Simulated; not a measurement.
These are the eigenvalues of the occupied orbitals of an atom or ion with whole-number occupations (eV). Calculated with a radial shooting solver on a logarithmic mesh with Libxc functionals: scalar-relativistic Kohn-Sham, LDA (Slater exchange, Perdew-Wang correlation), spin-polarised, spherical densities, point nucleus.

1s up: -95878.23
1s down: -95878.19
2s up: -17388.86
2s down: -17388.83
2p up: -14791.16
2p down: -14791.13
3s up: -4247.779
3s down: -4247.753
3p up: -3511.164
3p down: -3511.135
3d up: -2794.379
3d down: -2794.352
4s up: -1005.180
4s down: -1005.138
4p up: -763.9747
4p down: -763.9294
4d up: -495.7449
4d down: -495.6951
4f up: -202.0786
4f down: -202.0246
5s up: -193.9702
5s down: -193.8562
5p up: -124.1452
5p down: -124.0143
5d up: -47.0033
5d down: -46.7287
6s up: -26.8188
6s down: -25.8098
6p up: -13.3722
6p down: -12.2692
5f up: -0.4610

Which element is it, and in what charge state? The configuration may be excited. Open shells, if any, are filled with parallel spins first.

Answer. Z = 85, astatine, charge 0: At in [Hg] 6p4 5f1. The list shows which subshells hold electrons but not how many an open one holds; the 1s level, -3523.5 hartree, gives Z - s = 83.9 by -(Z - s)^2/2, which with screening and relativity narrows Z to a few neighbours, and the depths of the outer levels then fix element, charge and occupations together.

The calculation behind this took 0.36 s of wall time on one thread (processor not recorded).
